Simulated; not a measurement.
## Worked example: the barrier

An elementary step of C2H7NSi, singlet (C₂H₃N (CC#N) + SiH₄ → C₂H₇NSi (CC=N[SiH3]); bonds formed: Si1–N6, H2–C7; bonds broken: Si1–H2). “Start” is the structure reached by relaxing down from the saddle towards the reactants; PBE0-D4/def2-TZVP structures. The saddle:

Si1  (-0.445, 0.853, -1.384)
H2  (-0.469, -0.543, -0.521)
H3  (0.676, 0.782, -2.348)
H4  (-1.601, 0.244, -2.164)
H5  (-1.066, 2.141, -0.974)
N6  (0.894, 1.139, 0.146)
C7  (0.450, 0.070, 0.466)
C8  (0.399, -0.979, 1.500)
H9  (0.706, -1.940, 1.084)
H10  (-0.617, -1.077, 1.887)
H11  (1.074, -0.690, 2.307)
(Å)

Computed with an electronic-structure code (basis: def2-TZVPP and def2-QZVPP); correlated methods freeze the cores.

Energies in eV:

| quantity | saddle | start |
| --- | --- | --- |
| Hartree–Fock, triple zeta (X = 3) | -11513.87631 | -11516.84750 |
| Hartree–Fock, quadruple zeta (X = 4) | -11514.29968 | -11517.25517 |
| MP2 correlation, X = 3 | -18.50366 | -17.94581 |
| MP2 correlation, X = 4 | -19.70513 | -19.11688 |
| CCSD(T) correlation, X = 3 | -20.49803 | -19.92940 |

(1) Work out the barrier at the basis limit: extrapolate Hartree–Fock as E(X) = E∞ + A exp(−7.88 √X) and the MP2 correlation as E(X) = E∞ + B X^−2.97 (the exponents that Neese and Valeev fitted for def2-TZVPP and QZVPP), then add CCSD(T) − MP2 in triple zeta.

T1 diagnostic: at most 0.016.

## Answers

(1) Each step is linear, so take the differences first (saddle − start): Hartree–Fock 2.97119 (X = 3) and 2.95549 (X = 4); MP2 correlation -0.55785 and -0.58825; CCSD(T) correlation -0.56863.
Two points give E∞ = E(4) + w [E(4) − E(3)], with w = 1/(exp(7.88 (2 − √3)) − 1) = 0.1377 for Hartree–Fock and w = 1/((4/3)^2.97 − 1) = 0.7407 for the correlation.
Hartree–Fock: 2.95549 + 0.1377 × (-0.01570) = 2.9533 eV.
MP2 correlation: -0.58825 + 0.7407 × (-0.03040) = -0.6108 eV.
CCSD(T) − MP2: -0.56863 − (-0.55785) = -0.0108 eV.
Sum: 2.9533 + (-0.6108) + (-0.0108) = 2.3317 eV, or 53.77 kcal/mol. Plain CCSD(T) in triple zeta gives 2.4026 eV, so the larger basis shifts the result by -0.0709 eV.

For scale, one of the runs: CCSD(T)/def2-TZVPP, 233 basis functions, launched by `dft run in.yaml --threads 4 --pin off --events-out ev --progress --plain --max-ram 9574MiB`. The run took 81 s on 4 CPU threads of an Arm Neoverse V2 (shared host), with 4.1 GiB of host memory at its peak.
